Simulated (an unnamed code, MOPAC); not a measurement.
System: C3H8BS (charge 0, doublet). SMILES: [CH2]B(C)SC

Atoms: C1, B2, C3, S4, C5, H6, H7, H8, H9, H10, H11, H12, H13. Bonds: C1-B2, C1-H6, C1-H7, B2-C3, B2-S4, C3-H8, C3-H9, C3-H10, S4-C5, C5-H11, C5-H12, C5-H13.

Bond lengths (Å) and angles (degrees) optimised at PM3 with MOPAC; MNDO with MOPAC; HF/STO-3G with the unnamed code; B3LYP/6-31G* with the unnamed code, each started from the B3LYP-D3(BJ)/def2-TZVP structure (unnamed code) of the last column. A row stands for all coordinates that are equal there; 11 of 24 kinds are shown. 6-31G* holds six Cartesian d functions. At PM3 the structure is a saddle point. No wavenumbers were computed at MNDO, HF/STO-3G, so these may be saddle points.

| coordinate | PM3 | MNDO | HF/STO-3G | B3LYP/6-31G* | B3LYP-D3(BJ)/def2-TZVP |
|---|---|---|---|---|---|
| C1-B2 | 1.488 | 1.504 | 1.538 | 1.527 | 1.518 |
| C1-H6 | 1.085 | 1.087 | 1.084 | 1.090 | 1.085 |
| C1-H7 | 1.085 | 1.088 | 1.083 | 1.090 | 1.086 |
| B2-C3 | 1.546 | 1.559 | 1.585 | 1.583 | 1.574 |
| B2-S4 | 1.710 | 1.701 | 1.762 | 1.820 | 1.806 |
| C3-H8 | 1.097 | 1.109 | 1.083 | 1.096 | 1.091 |
| C3-H9 | 1.100 | 1.111 | 1.086 | 1.099 | 1.095 |
| S4-C5 | 1.810 | 1.728 | 1.802 | 1.835 | 1.819 |
| C1-B2-C3 | 118.1 | 121.1 | 120.5 | 123.7 | 124.0 |
| C1-B2-S4 | 115.5 | 114.3 | 116.1 | 113.8 | 113.7 |
| C3-B2-S4 | 126.5 | 124.6 | 123.5 | 122.5 | 122.2 |

Mean signed difference of all 12 bond lengths from B3LYP-D3(BJ)/def2-TZVP: PM3 -0.010 Å, MNDO -0.010 Å, HF/STO-3G -0.006 Å, B3LYP/6-31G* 0.007 Å.
